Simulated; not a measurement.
An input meant for `CC(F)(F)C(F)(F)C(F)(F)C(F)(F)C(F)(F)C(F)(F)C(F)(F)C(F)(F)C(F)(F)C(F)(F)C(F)(F)C(C)(F)F` (charge 0, singlet; atoms displaced at random, 0.08 Å in each coordinate).

```yaml
crystal:
  periodic: [false, false, false]
  atoms:
    - {symbol: C, position_ang: [-7.183368, 0.162616, 0.309352]}
    - {symbol: C, position_ang: [-6.054532, -0.291994, 0.994368]}
    - {symbol: F, position_ang: [-5.896447, -0.058064, 2.253302]}
    - {symbol: F, position_ang: [-6.068948, -1.746171, 1.024740]}
    - {symbol: C, position_ang: [-4.522300, -0.106971, 0.311686]}
    - {symbol: F, position_ang: [-3.647417, -0.425569, 1.325081]}
    - {symbol: F, position_ang: [-4.476116, 1.208066, -0.005715]}
    - {symbol: C, position_ang: [-4.321805, -1.069345, -0.910200]}
    - {symbol: F, position_ang: [-5.261235, -0.914968, -1.686350]}
    - {symbol: F, position_ang: [-3.959310, -2.361557, -0.623267]}
    - {symbol: C, position_ang: [-3.061975, -0.452681, -1.752292]}
    - {symbol: F, position_ang: [-2.948667, -1.513193, -2.682338]}
    - {symbol: F, position_ang: [-3.282663, 0.704703, -2.449267]}
    - {symbol: C, position_ang: [-1.482415, -0.309116, -1.028246]}
    - {symbol: F, position_ang: [-1.473411, -1.612280, -0.258603]}
    - {symbol: F, position_ang: [-1.614364, 0.671392, -0.259643]}
    - {symbol: C, position_ang: [-0.412907, -0.406651, -1.836922]}
    - {symbol: F, position_ang: [-0.092981, -1.700012, -2.335488]}
    - {symbol: F, position_ang: [-0.632412, 0.396788, -2.934144]}
    - {symbol: C, position_ang: [1.033746, 0.003952, -1.141820]}
    - {symbol: F, position_ang: [1.954349, -0.096353, -2.290558]}
    - {symbol: F, position_ang: [0.789395, 1.491514, -0.951265]}
    - {symbol: C, position_ang: [1.453733, -0.690881, -0.064255]}
    - {symbol: F, position_ang: [0.827638, -0.398470, 1.099038]}
    - {symbol: F, position_ang: [1.415656, -2.024470, -0.256390]}
    - {symbol: C, position_ang: [2.855121, -0.514589, 0.282396]}
    - {symbol: F, position_ang: [3.111329, -1.130975, 1.455604]}
    - {symbol: F, position_ang: [3.722305, -1.131917, -0.441956]}
    - {symbol: C, position_ang: [3.393472, 1.036915, 0.588651]}
    - {symbol: F, position_ang: [2.533075, 1.663460, 1.441936]}
    - {symbol: F, position_ang: [3.637905, 1.698098, -0.590992]}
    - {symbol: C, position_ang: [4.832995, 1.382248, 1.422019]}
    - {symbol: F, position_ang: [4.574334, 0.954412, 2.636718]}
    - {symbol: F, position_ang: [5.041074, 2.392360, 1.428530]}
    - {symbol: C, position_ang: [6.167112, 0.381807, 0.770391]}
    - {symbol: C, position_ang: [7.384642, 1.024033, 1.491813]}
    - {symbol: F, position_ang: [6.228944, 0.738675, -0.556019]}
    - {symbol: F, position_ang: [5.927989, -0.915452, 0.861868]}
    - {symbol: H, position_ang: [-6.989171, 1.255412, 0.312552]}
    - {symbol: H, position_ang: [-7.298712, -0.067540, -0.842167]}
    - {symbol: H, position_ang: [-7.995988, 0.039374, 0.724400]}
    - {symbol: H, position_ang: [7.258962, 0.698790, 2.560806]}
    - {symbol: H, position_ang: [8.157912, 0.279181, 1.157719]}
    - {symbol: H, position_ang: [7.560499, 2.084734, 1.241478]}
basis:
  gaussian: {orbitals: cc-pVDZ, fitting: {mean_field: def2-universal-jkfit}}
hamiltonian: {xc: {name: HF}}
correlation: {method: mp2, frozen_orbitals: {C: 0}}
output: {forces: true}
```

```sh
$ dft run in.yaml --threads 2 --pin off --events-out ev --progress --plain --max-ram 32768MiB --backend cuda --devices 0, --max-vram 18GiB
```

Q: Predict how the program answers.

A: The program refused the input. Frozen orbitals are typed for one element alone, and the program wants a count for each (the count typed has to fit that element's core, too).
```
Functional definition: HF
Error: "frozen_orbitals" has no count for F
```

Timing: the run behind this (44 atoms in its input) lasted 2.8 s of wall time on one NVIDIA H100 GPU, with 2 threads of AMD EPYC 7R13. The host and GPU were shared with other jobs. The program was a development build.
